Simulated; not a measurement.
Values are calculated unless marked as measured or tabulated.
The radon ion Rn17+, configuration [Xe] 4f14 5d1. Level of theory: non-relativistic Kohn-Sham, TPSS, spin-polarised, spherical densities, point nucleus; open shells are filled with parallel spins first (spin-orbit coupling, left out, can overturn this in heavy ions); meta-GGA in the generalised Kohn-Sham scheme; relativity is left out, which matters for an element this heavy (a radial shooting solver on a logarithmic mesh with Libxc functionals).

Normalised radial functions P(r) = r R(r), r in bohr:

r          5s down    5d up
0.0007654   0.0476   0.0000
0.0008769   0.0540   0.0000
0.0009966   0.0608   0.0000
0.001142    0.0688   0.0000
0.001308    0.0776   0.0000
0.001499    0.0874   0.0000
0.001717    0.0982   0.0000
0.001967    0.1100   0.0001
0.002236    0.1220   0.0001
0.002562    0.1357   0.0001
0.002935    0.1502   0.0002
0.003362    0.1653   0.0003
0.003852    0.1808   0.0005
0.004413    0.1962   0.0007
0.005016    0.2101   0.0010
0.005747    0.2236   0.0015
0.006584    0.2349   0.0021
0.007543    0.2427   0.0031
0.008642    0.2457   0.0045
0.009901    0.2424   0.0066
0.01134     0.2309   0.0095
0.01289     0.2109   0.0134
0.01477     0.1786   0.0191
0.01692     0.1333   0.0270
0.01939     0.0746   0.0379
0.02221     0.0030   0.0526
0.02545    -0.0790   0.0723
0.02892    -0.1619   0.0963
0.03314    -0.2490   0.1287
0.03796    -0.3257   0.1690
0.04349    -0.3797   0.2175
0.04983    -0.3978   0.2734
0.05709    -0.3676   0.3345
0.06489    -0.2879   0.3925
0.07434    -0.1486   0.4481
0.08517     0.0358   0.4875
0.09758     0.2400   0.4987
0.1118      0.4252   0.4684
0.1281      0.5445   0.3854
0.1456      0.5573   0.2543
0.1668      0.4392   0.0627
0.1911      0.1894  -0.1658
0.2189     -0.1483  -0.3997
0.2508     -0.4927  -0.5963
0.2873     -0.7426  -0.7085
0.3292     -0.8078  -0.6971
0.3741     -0.6574  -0.5557
0.4286     -0.2880  -0.2748
0.4911      0.2185   0.1031
0.5626      0.7407   0.5161
0.6446      1.1520   0.8899
0.7385      1.3609   1.1539
0.8394      1.3460   1.2570
0.9616      1.1465   1.2038
1.102       0.8427   1.0151
1.262       0.5320   0.7505
1.446       0.2872   0.4851
1.657       0.1305   0.2710
1.883       0.0520   0.1346
2.157       0.0158   0.0533
2.472       0.0038   0.0171
2.832       0.0007   0.0043

5s down: eigenvalue -475.64 eV, 4 radial nodes at r = 0.0223, 0.0831, 0.207, 0.464 bohr, <r> = 0.807 bohr, 90 % of the charge inside 1.13 bohr. 5d up: eigenvalue -355.00 eV, 2 radial nodes at r = 0.173, 0.474 bohr, <r> = 0.904 bohr, 90 % of the charge inside 1.28 bohr.

Run time: the run behind this took 0.3 s (wall time) on one thread (processor not recorded).
